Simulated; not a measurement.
Results of a calculation; reference values are marked as such.
The berkelium ion Bk4+, 93 electrons, occupied as [Rn] 5f6 7s1 (not the ground configuration). Code: a radial shooting solver on a logarithmic mesh with Libxc functionals. Model: Dirac Kohn-Sham, exchange-only B88, spin-unpolarised, spherical densities, finite nucleus; open shells are shared between the two j in proportion to 2j + 1; Fermi nuclear charge, rms radius 5.82 fm (estimated from 0.836 A^(1/3) + 0.57 fm).

Unscreened Slater integrals over Kohn-Sham orbitals (eV). Large and small components are both included.

\begin{tabular}{lr}
integral & value \\ \hline
F0(7s1/2,7s1/2) & 8.7909 \\
F0(7s1/2,5f7/2) & 10.973 \\
G3(7s1/2,5f7/2) & 0.73918 \\
F0(7s1/2,5f5/2) & 10.999 \\
G3(7s1/2,5f5/2) & 0.71566 \\
F0(7s1/2,6p3/2) & 10.390 \\
G1(7s1/2,6p3/2) & 1.4211 \\
F0(5f7/2,5f7/2) & 22.519 \\
F2(5f7/2,5f7/2) & 11.343 \\
F4(5f7/2,5f7/2) & 7.4566 \\
F6(5f7/2,5f7/2) & 5.4923 \\
F0(5f7/2,5f5/2) & 22.754 \\
F2(5f7/2,5f5/2) & 11.461 \\
F4(5f7/2,5f5/2) & 7.5353 \\
G2(5f7/2,5f5/2) & 11.444 \\
G4(5f7/2,5f5/2) & 7.5261 \\
G6(5f7/2,5f5/2) & 5.5447 \\
F0(5f7/2,6p3/2) & 17.390 \\
F2(5f7/2,6p3/2) & 7.5588 \\
G2(5f7/2,6p3/2) & 4.5208 \\
G4(5f7/2,6p3/2) & 3.4387 \\
F0(5f5/2,5f5/2) & 22.997 \\
F2(5f5/2,5f5/2) & 11.589 \\
F4(5f5/2,5f5/2) & 7.6234 \\
F0(5f5/2,6p3/2) & 17.482 \\
F2(5f5/2,6p3/2) & 7.4867 \\
G2(5f5/2,6p3/2) & 4.3384 \\
G4(5f5/2,6p3/2) & 3.3217 \\
F0(6p3/2,6p3/2) & 15.228 \\
F2(6p3/2,6p3/2) & 8.3841 \\
\end{tabular}

Cost: the run behind this took 0.21 s of wall time on one thread (processor not recorded).
